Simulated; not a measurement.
Pb2+, configuration [Kr] 4d10 4f14 5s2 5p5 5d10 6s2 6d1 (not the ground configuration).

Method: Dirac Kohn-Sham, PBE, spin-unpolarised, spherical densities, point nucleus; open shells fill j = l - 1/2 first; computed with a radial shooting solver on a logarithmic mesh with Libxc functionals.

Energy parts (hartree):
total: -20924.4222
kinetic: 24367.2406
electron-nucleus: -52892.8529
Hartree: 7990.3357
exchange-correlation: -389.1456

Orbitals (lengths in bohr, moments of r in powers of bohr):
orbital  occ.  eigenvalue (hartree)       <r^4>   <1/r>
1s1/2       2             -3234.360   3.532e-07   101.5
2s1/2       2             -578.8531  0.00005064   25.08
2p1/2       2             -555.8534  0.00002987   25.01
2p3/2       4             -475.3704  0.00004820   19.97
3s1/2       2             -139.7379    0.001829   9.194
3p1/2       2             -129.3762    0.001585   9.100
3p3/2       4             -111.4184    0.002253   7.780
3d3/2       4             -94.42224    0.001477   7.680
3d5/2       6             -90.60182    0.001640   7.387
4s1/2       2             -32.45011     0.04004   3.904
4p1/2       2             -27.96772     0.04226   3.793
4p3/2       4             -23.57132     0.05913   3.336
4d3/2       4             -16.28006     0.06821   3.140
4d5/2       6             -15.45948     0.07535   3.037
4f5/2       6              -6.02061      0.1145   2.698
4f7/2       8              -5.83537      0.1210   2.659
5s1/2       2              -6.28994      0.9408   1.628
5p1/2       2              -4.75226       1.262   1.507
5p3/2       3              -3.91507       1.837   1.342
5d3/2       4              -1.76719       4.883   1.071
5d5/2       6              -1.66360       5.567   1.033
6s1/2       2              -1.19051       33.97  0.6234
6d3/2       1              -0.37338       495.5  0.3110
6d5/2       0              -0.36537       538.0  0.3042

The highest occupied level is 6d3/2 at -10.160 eV. The density falls to 0.001 e/bohr^3 at r = 4.52 bohr. Summed over all electrons, <r^2> = 60.20 bohr^2, which gives a Langevin (diamagnetic) susceptibility term of -47.7 x 10^-6 cm^3/mol.

Run time: the calculation behind this took 0.27 s on one thread (processor not recorded).
